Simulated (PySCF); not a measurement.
Dipole polarisabilities along group 16

Calculated with PySCF 2.14 for the ground configurations, without spin-orbit coupling: coupled response for Hartree-Fock and DFT, finite fields for MP2 and CCSD(T), with O 1s2; S [Ne]; Se 3s2 3p6 3d10; Te [Kr] 4d10 frozen. Mean α in bohr³, C₆ of like pairs in atomic units.

```
                                                     species  α UHF  α PBE  α PBE0  α MP2  α CCSD(T)  α recommended (Schwerdtfeger and Nagle)  C₆ UHF  C₆ PBE  C₆ PBE0
             O [He] 2s2 2p4 (aug-cc-pCVTZ-DK, spin-free X2C)  4.608  5.452   5.129  4.935      5.009                                5.3 ± 0.2   13.56   16.75    15.54
             S [Ne] 3s2 3p4 (aug-cc-pCVTZ-DK, spin-free X2C)  18.93  20.53   19.77  19.33      19.35                               19.4 ± 0.1   129.7   142.8    136.4
  Se [Ar] 3d10 4s2 4p4 (aug-cc-pwCVTZ-PP with ECP10MDF, ECP)  25.01  27.71   26.44  25.56      25.66                                 28.9 ± 1   208.2   234.7    221.9
     Te [Kr] 4d10 5s2 5p4 (aug-cc-pwCVTZ-DK3, spin-free X2C)  37.97  40.96   39.30  38.66      38.73                                   38 ± 4   419.4   455.7    434.4
Po [Xe] 4f14 5d10 6s2 6p4 (aug-cc-pwCVTZ-DK3, spin-free X2C)  44.31  48.54   46.33    n/a        n/a                                   44 ± 4   544.6   603.0    571.4
```

Hartree-Fock lacks correlation. MP2 and CCSD(T) carry the error of the frozen core. All values carry a basis error, and heavy open shells lack spin-orbit coupling.
